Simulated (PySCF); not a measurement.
Compound: C6H12Cl2Ge.
SMILES with atom numbers: `[Cl:1][CH:2]([Cl:3])[GeH:4]1[CH2:5][CH2:6][CH2:7][CH2:8][CH2:9]1` (hydrogens: H10 on C2; H11 on Ge4; H12, H13 on C5; H14, H15 on C6; H16, H17 on C7; H18, H19 on C8; H20, H21 on C9)

Structure used (PBE0-D3(BJ)/def2-SVP), in Å, numbered top down from 1:
```
atom  x, y, z in Å
Cl1    2.7022    0.3607    1.9813
C2     2.8721    0.4535    0.2052
Cl3    3.4806    2.0510   -0.3039
Ge4    1.1105    0.1207   -0.6479
C5    -0.1238    1.5151   -0.0691
C6    -1.5747    1.0527   -0.2193
C7    -1.8903   -0.2803    0.4624
C8    -1.2061   -1.5031   -0.1521
C9     0.3162   -1.5360    0.0205
H10    3.6415   -0.2779   -0.0716
H11    1.3462    0.1008   -2.1730
H12    0.0639    2.4515   -0.6151
H13    0.1107    1.7113    0.9910
H14   -2.2468    1.8284    0.1862
H15   -1.8312    0.9707   -1.2916
H16   -2.9806   -0.4392    0.4307
H17   -1.6248   -0.2142    1.5337
H18   -1.4623   -1.5490   -1.2265
H19   -1.6395   -2.4150    0.2934
H20    0.5763   -1.5993    1.0906
H21    0.7540   -2.4191   -0.4698
```

Computed with PySCF at PBE0/pcSseg-1, non-relativistic, on one gas-phase PBE0-D3(BJ)/def2-SVP geometry that isn't relaxed in the solvent. The solvent is an IEF-PCM continuum (cavity from Bondi-type radii × 1.2). Specific hydrogen bonds and non-electrostatic terms are outside this model. Spin–orbit coupling is left out although an atom past zinc is present.

Gas phase at PBE0/pcSseg-1: HOMO -7.79 eV, LUMO -0.16 eV, dipole 2.31 D.

**Question.** What does the continuum do to the energy, the frontier levels and the dipole at PBE0/pcSseg-1 in chloroform and acetonitrile?

**Answer.** 
| solvent | ε | E(solvent) − E(gas) (kJ/mol) | polarisation term (kJ/mol) | distortion of the solute (kJ/mol) | HOMO (eV) | LUMO (eV) | dipole (D) |
| --- | --- | --- | --- | --- | --- | --- | --- |
| chloroform | 4.711 | -8.75 | -9.62 | 0.87 | -7.64 | -0.14 | 2.78 |
| acetonitrile | 35.69 | -12.15 | -13.92 | 1.77 | -7.60 | -0.14 | 2.98 |

Polarisation term: ½ Σ q·V over the induced surface charges. Distortion: the rise of the solute's own energy as its density leaves the gas-phase optimum. From chloroform to acetonitrile the lowering changes by a factor 1.39, Onsager's factor (ε − 1)/(2ε + 1) by 1.35 and ε itself by 7.6.

**Question.** Which radius a makes the point-dipole formula ΔE = −[(ε − 1)/(2ε + 1)]·μ²/a³ give the value in acetonitrile, with the gas-phase dipole?

**Answer.** μ = 0.908 au and |ΔE| = 0.00463 Eh give a = 2.33 Å; the farthest nucleus lies 4.03 Å from the centroid of the nuclei, so such a sphere wouldn't even hold the nuclei. The formula assumes a rigid point dipole at the centre of a sphere.

**Question.** Give the dipole vector in the frame of the coordinates (D, pointing from negative to positive charge), gas and acetonitrile.

**Answer.** Gas (-1.56, -1.47, -0.85), solvent (-1.84, -2.03, -1.17). Its length changes by +29 % and its direction by 4°.

**Question.** Which Hirshfeld charges (PBE0/pcSseg-1) respond most in acetonitrile (means over atoms taken as equivalent)?

**Answer.** 
```
  atoms                    environment  gas (e)  solvent (e)  change
Cl1/Cl3                 alkyl chlorine   -0.050       -0.066  -0.016
    H10               methine hydrogen   +0.045       +0.058  +0.013
    Ge4  germanium bonded to 3 C and H   +0.348       +0.352  +0.004
     C2                   CHCl2 carbon   -0.053       -0.049  +0.004
H15/H18             methylene hydrogen   +0.033       +0.036  +0.003
H12/H21             methylene hydrogen   +0.035       +0.037  +0.002
```

Run times: 3 timed runs behind this (PBE0/pcSseg-1 NMR shielding; inputs of 21 atoms) took 55 to 57 s of wall time each, on one thread of Arm Neoverse V2. The hosts were shared with other jobs, which can slow a run.
